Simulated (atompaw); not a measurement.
## Building the PAW (atompaw) potential for cobalt (Co) (PBE, scalar-relativistic).

```
Element                 : Co (Z = 27)
Generator               : atompaw 4.2.0.5
Type                    : PAW
Functional              : PBE
Relativity              : scalar-relativistic
Frozen core             : [Ne] 3s2
Valence charge          : 15
Reference configuration : 3p6 3d7 4s1.5 4p0.5
Partial waves           : 4s (bound); 4s channel at 0.5 Ry; 3p (bound); 4p (bound); 3d (bound); 3d channel at 0.3 Ry
Local potential         : vpsmatchnc scheme with l = 3 at -0.5 Ry, radius 1.70 bohr
Core correction         : smooth core density matched at 1.80 bohr
Augmentation charge     : sinc compensation charge, radius 2.15 bohr; PAW radius 2.15 bohr; waves and projectors: bloechl
```

Problem. Is a potential produced?

Solution. No. atompaw 4.2.0.5 stopped with "atompaw: The overlap operator has at least one negative eigenvalue!": the overlap operator built from these waves and projectors is not positive definite.

The atompaw run behind this lasted 8 s of wall time on one thread (processor not recorded).
